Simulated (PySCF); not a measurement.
Ga(H)2(OH)(MeCN) (C2H6GaNO), SMILES CC#N.[GaH2][OH] (of its parts, which are bonded in the computed structure), neutral, multiplicity 1. Atoms are numbered in the order given.

```xyz
11

Ga    -1.2151     0.2271     0.1429
H     -1.5478    -0.8176     1.2785
H     -1.8360     0.2401    -1.3172
O     -0.6433     1.8275     0.8277
H     -0.6451     2.5124     0.1357
C      3.2403    -1.4454    -0.6144
C      1.8689    -0.9876    -0.4848
N      0.7698    -0.6146    -0.3737
H      3.9302    -0.6980    -0.1745
H      3.4983    -1.5869    -1.6825
H      3.3713    -2.4088    -0.0828
```
Charge 0, spin multiplicity 1.

The structure is a stationary point at PBE-D3(BJ)/def2-SVP. The structure was generated by enumeration; whether it is a known compound was not checked.

These are CAM-B3LYP/def2-TZVP (PySCF) values and carry that method's errors.

ESP charges are fitted to the potential on shells at 1.4 to 2.0 van der Waals radii. Atomic charges (e):

```csv
atom,Löwdin,IAO,ESP fit,Mulliken
Ga1,0.02,0.59,0.63,0.37
H2,-0.11,-0.17,-0.20,-0.13
H3,-0.11,-0.18,-0.24,-0.14
O4,-0.28,-0.80,-0.74,-0.61
H5,0.16,0.33,0.36,0.29
C6,-0.25,-0.44,-0.65,-0.30
C7,-0.10,0.23,0.51,0.01
N8,0.20,-0.15,-0.37,-0.03
H9,0.16,0.20,0.24,0.18
H10,0.16,0.20,0.23,0.18
H11,0.16,0.20,0.23,0.18
```
